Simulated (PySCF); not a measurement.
Bonds: Ti1-C2, Ti1-C18, Ti1-Cl34, Ti1-Cl35, C2-Si3, Si3-C4, Si3-C5, Si3-C6, C18-Si19, Si19-C20, Si19-C21, Si19-C22. C2 carries H7, H8; C4 carries H9, H10, H11; C5 carries H12, H13, H14; C6 carries H15, H16, H17; C18 carries H23, H24; C20 carries H25, H26, H27; C21 carries H28, H29, H30; C22 carries H31, H32, H33.

Computed data (PySCF): B3LYP/pcSseg-1 (pcSseg-2 on Ti) with gauge-including orbitals, coordinates at the PBE0-D3(BJ)/def2-SVP level. One averaged value for each set of equivalent atoms, isolated molecule, no relativistic terms, one conformer.

Scale: ¹³C (σ = 179.24 ppm), ¹H (σ = 31.38 ppm), ²⁹Si (σ = 337.86 ppm) vs TMS; ⁴⁹Ti (σ = -1001.30 ppm) vs TiCl4; HCl for ³⁵Cl (σ = 930.46 ppm) (reference shieldings calculated alike).

```json
{"atoms": "Si3/Si19", "nucleus": "²⁹Si", "count": "2", "δ (ppm)": "1.0"}
{"atoms": "Cl34/Cl35", "nucleus": "³⁵Cl", "count": "2", "δ (ppm)": "682"}
{"atoms": "H7/H8/H23/H24", "nucleus": "¹H", "count": "4", "δ (ppm)": "?"}
{"atoms": "Ti1", "nucleus": "⁴⁹Ti", "count": "1", "δ (ppm)": "?"}
{"atoms": "C2/C18", "nucleus": "¹³C", "count": "2", "δ (ppm)": "118.1"}
{"atoms": "C4/C5/C6/C20/C21/C22", "nucleus": "¹³C", "count": "6", "δ (ppm)": "0.7"}
{"atoms": "H9/H10/H11/H12/H13/H14/H15/H16/H17/H25/H26/H27/H28/H29/H30/H31/H32/H33", "nucleus": "¹H", "count": "18", "δ (ppm)": "0.16"}
```

**Question.** Complete the table.

**Answer.** 
- H7/H8/H23/H24: 3.75 ppm, hydrogen on a carbon bonded to Si, Ti
- Ti1: 818 ppm, Ti bonded to 2 C, 2 Cl

Shifts are as computed, not scaled to solution data. Of 1313 compounds with measured shifts, 239 miss one by over three times the rms of a fit or turn the order of signals round; such compounds aren't used in these exercises.

Time and hardware: the B3LYP/pcSseg-1 Ti:pcSseg-2 NMR shielding run behind this (35 atoms in its input) took 98 s of wall time on 2 threads of AMD EPYC 9R45, with a peak memory of 4 GiB. The host was shared, so the time is rough.
